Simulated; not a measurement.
**Molecular dynamics of CH6OSSi**

Input file:

```yaml
crystal:
  periodic: [false, false, false]
  atoms:
    - { symbol: Si, position_ang: [-0.2359, 1.1389, -0.05] }
    - { symbol: S, position_ang: [2.0637, 0.1161, -0.1401] }
    - { symbol: O, position_ang: [-1.1451, 0.2058, -0.9315] }
    - { symbol: C, position_ang: [-0.737, -0.9796, -0.301] }
    - { symbol: H, position_ang: [0.6436, -0.9926, -0.1775] }
    - { symbol: H, position_ang: [-0.4458, 1.1088, 1.3892] }
    - { symbol: H, position_ang: [-0.0452, 2.4327, -0.6618] }
    - { symbol: H, position_ang: [2.1211, -0.0769, 1.1713] }
    - { symbol: H, position_ang: [-1.2202, -1.1421, 0.6606] }
    - { symbol: H, position_ang: [-0.9993, -1.8111, -0.9592] }
magnetization:
  spin_polarized: true
basis:
  gaussian: { orbitals: STO-3G }
hamiltonian:
  xc: b3lyp
md:
  timestep: 0.5
  n_steps: 150
  ensemble: nve
  temperature: 300.0
  initial_velocities: maxwell_boltzmann
  seed: 695753
```

Run as:

```bash
$ dft run input.yaml --threads 1 --pin off --max-ram 2048MiB --backend cpu --events-out ev --progress --plain --runs-dir out
```

It starts from a rough guess of a transition structure, not a stationary point.

Output, in part (one step line in 2, the closing report, with atoms numbered from 0):

```
md step     0: t =     0.00 fs  T =   300.0 K  F+E_penalty+E_count = -21639.78106268 eV  E_kin = 0.310224 eV  conserved = -21639.47083869 eV  (23 SCF iters)
md step     2: t =     1.00 fs  T =   324.5 K  F+E_penalty+E_count = -21639.80662719 eV  E_kin = 0.335571 eV  conserved = -21639.47105614 eV  (29 SCF iters)
md step     4: t =     2.00 fs  T =   527.9 K  F+E_penalty+E_count = -21640.01801997 eV  E_kin = 0.545927 eV  conserved = -21639.47209266 eV  (28 SCF iters)
md step     6: t =     3.00 fs  T =   841.1 K  F+E_penalty+E_count = -21640.34500501 eV  E_kin = 0.869799 eV  conserved = -21639.47520610 eV  (28 SCF iters)
md step     8: t =     4.00 fs  T =  1082.1 K  F+E_penalty+E_count = -21640.60029174 eV  E_kin = 1.118987 eV  conserved = -21639.48130433 eV  (28 SCF iters)
md step    10: t =     5.00 fs  T =   992.4 K  F+E_penalty+E_count = -21640.50666562 eV  E_kin = 1.026236 eV  conserved = -21639.48042985 eV  (27 SCF iters)
md step    12: t =     6.00 fs  T =   806.1 K  F+E_penalty+E_count = -21640.29798672 eV  E_kin = 0.833620 eV  conserved = -21639.46436714 eV  (29 SCF iters)
md step    14: t =     7.00 fs  T =  1220.4 K  F+E_penalty+E_count = -21640.73863924 eV  E_kin = 1.262043 eV  conserved = -21639.47659649 eV  (27 SCF iters)
md step    16: t =     8.00 fs  T =  1721.9 K  F+E_penalty+E_count = -21641.26574472 eV  E_kin = 1.780619 eV  conserved = -21639.48512569 eV  (25 SCF iters)
md step    18: t =     9.00 fs  T =  1751.1 K  F+E_penalty+E_count = -21641.28902499 eV  E_kin = 1.810751 eV  conserved = -21639.47827425 eV  (28 SCF iters)
md step    20: t =    10.00 fs  T =  1552.2 K  F+E_penalty+E_count = -21641.07770199 eV  E_kin = 1.605056 eV  conserved = -21639.47264553 eV  (29 SCF iters)
md step    22: t =    11.00 fs  T =  1433.4 K  F+E_penalty+E_count = -21640.95320022 eV  E_kin = 1.482210 eV  conserved = -21639.47099058 eV  (29 SCF iters)
md step    24: t =    12.00 fs  T =  1502.0 K  F+E_penalty+E_count = -21641.02482793 eV  E_kin = 1.553207 eV  conserved = -21639.47162125 eV  (29 SCF iters)
md step    26: t =    13.00 fs  T =  1726.9 K  F+E_penalty+E_count = -21641.25883656 eV  E_kin = 1.785797 eV  conserved = -21639.47303961 eV  (29 SCF iters)
md step    28: t =    14.00 fs  T =  2014.1 K  F+E_penalty+E_count = -21641.55915777 eV  E_kin = 2.082700 eV  conserved = -21639.47645789 eV  (28 SCF iters)
md step    30: t =    15.00 fs  T =  2162.1 K  F+E_penalty+E_count = -21641.71874709 eV  E_kin = 2.235822 eV  conserved = -21639.48292483 eV  (27 SCF iters)
md step    32: t =    16.00 fs  T =  1916.9 K  F+E_penalty+E_count = -21641.46146861 eV  E_kin = 1.982192 eV  conserved = -21639.47927681 eV  (28 SCF iters)
md step    34: t =    17.00 fs  T =  1648.2 K  F+E_penalty+E_count = -21641.16755255 eV  E_kin = 1.704416 eV  conserved = -21639.46313607 eV  (24 SCF iters)
md step    36: t =    18.00 fs  T =  2023.4 K  F+E_penalty+E_count = -21641.57192404 eV  E_kin = 2.092327 eV  conserved = -21639.47959716 eV  (29 SCF iters)
md step    38: t =    19.00 fs  T =  2354.3 K  F+E_penalty+E_count = -21641.91914664 eV  E_kin = 2.434582 eV  conserved = -21639.48456467 eV  (26 SCF iters)
md step    40: t =    20.00 fs  T =  2224.1 K  F+E_penalty+E_count = -21641.77608261 eV  E_kin = 2.299880 eV  conserved = -21639.47620269 eV  (26 SCF iters)
md step    42: t =    21.00 fs  T =  1977.6 K  F+E_penalty+E_count = -21641.51681690 eV  E_kin = 2.045009 eV  conserved = -21639.47180758 eV  (26 SCF iters)
md step    44: t =    22.00 fs  T =  1870.1 K  F+E_penalty+E_count = -21641.40546556 eV  E_kin = 1.933881 eV  conserved = -21639.47158442 eV  (27 SCF iters)
md step    46: t =    23.00 fs  T =  1932.1 K  F+E_penalty+E_count = -21641.47040199 eV  E_kin = 1.997987 eV  conserved = -21639.47241474 eV  (27 SCF iters)
md step    48: t =    24.00 fs  T =  2110.3 K  F+E_penalty+E_count = -21641.65642295 eV  E_kin = 2.182169 eV  conserved = -21639.47425367 eV  (27 SCF iters)
md step    50: t =    25.00 fs  T =  2282.9 K  F+E_penalty+E_count = -21641.83963523 eV  E_kin = 2.360730 eV  conserved = -21639.47890572 eV  (27 SCF iters)
md step    52: t =    26.00 fs  T =  2210.3 K  F+E_penalty+E_count = -21641.76840848 eV  E_kin = 2.285643 eV  conserved = -21639.48276571 eV  (24 SCF iters)
md step    54: t =    27.00 fs  T =  1828.1 K  F+E_penalty+E_count = -21641.36160152 eV  E_kin = 1.890366 eV  conserved = -21639.47123536 eV  (26 SCF iters)
md step    56: t =    28.00 fs  T =  1742.9 K  F+E_penalty+E_count = -21641.27149218 eV  E_kin = 1.802344 eV  conserved = -21639.46914809 eV  (27 SCF iters)
md step    58: t =    29.00 fs  T =  2030.4 K  F+E_penalty+E_count = -21641.58290771 eV  E_kin = 2.099639 eV  conserved = -21639.48326874 eV  (26 SCF iters)
md step    60: t =    30.00 fs  T =  2026.2 K  F+E_penalty+E_count = -21641.57451313 eV  E_kin = 2.095280 eV  conserved = -21639.47923295 eV  (26 SCF iters)
md step    62: t =    31.00 fs  T =  1788.6 K  F+E_penalty+E_count = -21641.32299093 eV  E_kin = 1.849505 eV  conserved = -21639.47348574 eV  (26 SCF iters)
md step    64: t =    32.00 fs  T =  1602.1 K  F+E_penalty+E_count = -21641.12957448 eV  E_kin = 1.656719 eV  conserved = -21639.47285572 eV  (26 SCF iters)
md step    66: t =    33.00 fs  T =  1529.7 K  F+E_penalty+E_count = -21641.05464310 eV  E_kin = 1.581867 eV  conserved = -21639.47277617 eV  (27 SCF iters)
md step    68: t =    34.00 fs  T =  1576.4 K  F+E_penalty+E_count = -21641.10259103 eV  E_kin = 1.630145 eV  conserved = -21639.47244578 eV  (27 SCF iters)
md step    70: t =    35.00 fs  T =  1746.5 K  F+E_penalty+E_count = -21641.28028538 eV  E_kin = 1.806054 eV  conserved = -21639.47423178 eV  (26 SCF iters)
md step    72: t =    36.00 fs  T =  1931.0 K  F+E_penalty+E_count = -21641.47609147 eV  E_kin = 1.996767 eV  conserved = -21639.47932479 eV  (26 SCF iters)
md step    74: t =    37.00 fs  T =  1889.8 K  F+E_penalty+E_count = -21641.43491887 eV  E_kin = 1.954179 eV  conserved = -21639.48074007 eV  (26 SCF iters)
md step    76: t =    38.00 fs  T =  1658.8 K  F+E_penalty+E_count = -21641.18552508 eV  E_kin = 1.715370 eV  conserved = -21639.47015504 eV  (26 SCF iters)
md step    78: t =    39.00 fs  T =  1715.7 K  F+E_penalty+E_count = -21641.24906926 eV  E_kin = 1.774219 eV  conserved = -21639.47485054 eV  (26 SCF iters)
md step    80: t =    40.00 fs  T =  1879.6 K  F+E_penalty+E_count = -21641.42491170 eV  E_kin = 1.943613 eV  conserved = -21639.48129862 eV  (26 SCF iters)
md step    82: t =    41.00 fs  T =  1802.7 K  F+E_penalty+E_count = -21641.34009991 eV  E_kin = 1.864151 eV  conserved = -21639.47594862 eV  (26 SCF iters)
md step    84: t =    42.00 fs  T =  1659.0 K  F+E_penalty+E_count = -21641.18991257 eV  E_kin = 1.715490 eV  conserved = -21639.47442239 eV  (26 SCF iters)
md step    86: t =    43.00 fs  T =  1544.7 K  F+E_penalty+E_count = -21641.07162371 eV  E_kin = 1.597340 eV  conserved = -21639.47428343 eV  (26 SCF iters)
md step    88: t =    44.00 fs  T =  1475.5 K  F+E_penalty+E_count = -21640.99843220 eV  E_kin = 1.525786 eV  conserved = -21639.47264578 eV  (26 SCF iters)
md step    90: t =    45.00 fs  T =  1524.3 K  F+E_penalty+E_count = -21641.04881077 eV  E_kin = 1.576240 eV  conserved = -21639.47257127 eV  (24 SCF iters)
md step    92: t =    46.00 fs  T =  1683.4 K  F+E_penalty+E_count = -21641.21689383 eV  E_kin = 1.740730 eV  conserved = -21639.47616349 eV  (26 SCF iters)
md step    94: t =    47.00 fs  T =  1765.0 K  F+E_penalty+E_count = -21641.30564417 eV  E_kin = 1.825149 eV  conserved = -21639.48049501 eV  (26 SCF iters)
md step    96: t =    48.00 fs  T =  1610.1 K  F+E_penalty+E_count = -21641.14092236 eV  E_kin = 1.664929 eV  conserved = -21639.47599300 eV  (26 SCF iters)
md step    98: t =    49.00 fs  T =  1475.0 K  F+E_penalty+E_count = -21640.99820138 eV  E_kin = 1.525269 eV  conserved = -21639.47293196 eV  (26 SCF iters)
md step   100: t =    50.00 fs  T =  1498.8 K  F+E_penalty+E_count = -21641.02929957 eV  E_kin = 1.549834 eV  conserved = -21639.47946527 eV  (26 SCF iters)
md step   102: t =    51.00 fs  T =  1421.7 K  F+E_penalty+E_count = -21640.94612627 eV  E_kin = 1.470136 eV  conserved = -21639.47599042 eV  (26 SCF iters)
md step   104: t =    52.00 fs  T =  1317.9 K  F+E_penalty+E_count = -21640.83795315 eV  E_kin = 1.362830 eV  conserved = -21639.47512324 eV  (26 SCF iters)
md step   106: t =    53.00 fs  T =  1224.4 K  F+E_penalty+E_count = -21640.74241271 eV  E_kin = 1.266112 eV  conserved = -21639.47630120 eV  (26 SCF iters)
md step   108: t =    54.00 fs  T =  1089.8 K  F+E_penalty+E_count = -21640.60063703 eV  E_kin = 1.126973 eV  conserved = -21639.47366395 eV  (26 SCF iters)
md step   110: t =    55.00 fs  T =  1035.0 K  F+E_penalty+E_count = -21640.54131393 eV  E_kin = 1.070264 eV  conserved = -21639.47104959 eV  (27 SCF iters)
md step   112: t =    56.00 fs  T =  1192.8 K  F+E_penalty+E_count = -21640.70544933 eV  E_kin = 1.233486 eV  conserved = -21639.47196376 eV  (26 SCF iters)
md step   114: t =    57.00 fs  T =  1508.2 K  F+E_penalty+E_count = -21641.03625672 eV  E_kin = 1.559605 eV  conserved = -21639.47665180 eV  (26 SCF iters)
md step   116: t =    58.00 fs  T =  1734.2 K  F+E_penalty+E_count = -21641.27408081 eV  E_kin = 1.793258 eV  conserved = -21639.48082307 eV  (26 SCF iters)
md step   118: t =    59.00 fs  T =  1700.2 K  F+E_penalty+E_count = -21641.23548864 eV  E_kin = 1.758163 eV  conserved = -21639.47732553 eV  (26 SCF iters)
md step   120: t =    60.00 fs  T =  1593.2 K  F+E_penalty+E_count = -21641.12308297 eV  E_kin = 1.647523 eV  conserved = -21639.47556029 eV  (26 SCF iters)
md step   122: t =    61.00 fs  T =  1538.9 K  F+E_penalty+E_count = -21641.06784161 eV  E_kin = 1.591390 eV  conserved = -21639.47645199 eV  (27 SCF iters)
md step   124: t =    62.00 fs  T =  1524.5 K  F+E_penalty+E_count = -21641.05109121 eV  E_kin = 1.576453 eV  conserved = -21639.47463786 eV  (26 SCF iters)
md step   126: t =    63.00 fs  T =  1566.8 K  F+E_penalty+E_count = -21641.09860291 eV  E_kin = 1.620218 eV  conserved = -21639.47838514 eV  (26 SCF iters)
md step   128: t =    64.00 fs  T =  1479.2 K  F+E_penalty+E_count = -21641.00760259 eV  E_kin = 1.529642 eV  conserved = -21639.47796105 eV  (24 SCF iters)
md step   130: t =    65.00 fs  T =  1253.5 K  F+E_penalty+E_count = -21640.76972791 eV  E_kin = 1.296265 eV  conserved = -21639.47346302 eV  (26 SCF iters)
md step   132: t =    66.00 fs  T =  1111.3 K  F+E_penalty+E_count = -21640.61997386 eV  E_kin = 1.149202 eV  conserved = -21639.47077231 eV  (27 SCF iters)
md step   134: t =    67.00 fs  T =  1200.4 K  F+E_penalty+E_count = -21640.71356887 eV  E_kin = 1.241357 eV  conserved = -21639.47221225 eV  (27 SCF iters)
md step   136: t =    68.00 fs  T =  1445.7 K  F+E_penalty+E_count = -21640.97142165 eV  E_kin = 1.494985 eV  conserved = -21639.47643713 eV  (26 SCF iters)
md step   138: t =    69.00 fs  T =  1640.6 K  F+E_penalty+E_count = -21641.17464962 eV  E_kin = 1.696480 eV  conserved = -21639.47816978 eV  (26 SCF iters)
md step   140: t =    70.00 fs  T =  1705.3 K  F+E_penalty+E_count = -21641.24140160 eV  E_kin = 1.763416 eV  conserved = -21639.47798588 eV  (26 SCF iters)
md step   142: t =    71.00 fs  T =  1671.3 K  F+E_penalty+E_count = -21641.20541462 eV  E_kin = 1.728284 eV  conserved = -21639.47713016 eV  (26 SCF iters)
md step   144: t =    72.00 fs  T =  1669.8 K  F+E_penalty+E_count = -21641.19789519 eV  E_kin = 1.726702 eV  conserved = -21639.47119275 eV  (26 SCF iters)
md step   146: t =    73.00 fs  T =  1931.9 K  F+E_penalty+E_count = -21641.47494121 eV  E_kin = 1.997767 eV  conserved = -21639.47717425 eV  (26 SCF iters)
md step   148: t =    74.00 fs  T =  2166.1 K  F+E_penalty+E_count = -21641.72174720 eV  E_kin = 2.239902 eV  conserved = -21639.48184481 eV  (27 SCF iters)
md step   150: t =    75.00 fs  T =  2087.7 K  F+E_penalty+E_count = -21641.63623480 eV  E_kin = 2.158872 eV  conserved = -21639.47736255 eV  (24 SCF iters)
Total energy: -21641.63642813 eV, -795.3154695058 hartree
Atom 0 at     0.087701     1.065340    -0.133256 Å, force    -0.020104    -1.289031     1.437827 eV/Å
Atom 1 at     2.229186     0.498940    -0.023775 Å, force    -0.981374     0.055182    -0.443664 eV/Å
Atom 2 at    -1.229618    -0.018057    -0.749097 Å, force     1.574410     2.281709    -0.019292 eV/Å
Atom 3 at    -1.546202    -1.405105    -0.533402 Å, force    -0.611859    -1.875241    -1.510260 eV/Å
Atom 4 at    -0.843074    -2.246625    -1.085283 Å, force    -1.378020     2.262098     1.649251 eV/Å
Atom 5 at    -0.176343     1.304280     1.319584 Å, force    -0.231025    -0.086373    -0.952550 eV/Å
Atom 6 at    -0.016375     2.395044    -0.817325 Å, force    -0.143385    -1.359132     0.160956 eV/Å
Atom 7 at     2.135617    -0.270795     1.105693 Å, force    -0.289551     0.219017    -0.250619 eV/Å
Atom 8 at    -1.797302    -1.759745     0.548174 Å, force     0.656036     0.614238    -1.395344 eV/Å
Atom 9 at    -2.544230    -1.407021    -1.154218 Å, force     1.424871    -0.822467     1.323694 eV/Å
Dipole moment:    -0.076185    -0.122546     0.123856 e Å
```

The run went to its last step. The conserved energy stayed within 1.5 meV per atom of its start (net change -0.65 meV per atom), so the integration is sound. The system heated up, since it started high on the potential surface and ran downhill. A run of 0.075 ps of so small a system gives no equilibrium averages. The orbitals stay closed-shell, which can raise the energy where a bond breaks towards radicals; this wasn't checked here. Limits of this set-up: minimal basis.

The step under study would form S2–H5, Si1–C4 and break Si1–S2, C4–H5. These pairs go: S2–H5 1.80 → 4.25 Å, Si1–C4 2.19 → 2.99 Å, Si1–S2 2.52 → 2.22 Å, C4–H5 1.39 → 1.23 Å. In the last frame they stand as before the step (other bonds may differ from the relaxed reactants and products). It ends as one piece, CH6OSSi. Pairs count as bonded within 1.25 times the sum of covalent radii (0.12 Å more for H–H).

Last frame:

```xyz
10
Properties=species:S:1:pos:R:3
Si 0.088 1.065 -0.133
S 2.229 0.499 -0.024
O -1.230 -0.018 -0.749
C -1.546 -1.405 -0.533
H -0.843 -2.247 -1.085
H -0.176 1.304 1.320
H -0.016 2.395 -0.817
H 2.136 -0.271 1.106
H -1.797 -1.760 0.548
H -2.544 -1.407 -1.154
```

The run took 7 min on 1 thread of Arm Neoverse V1 (shared host), peak memory 0.13 GiB.
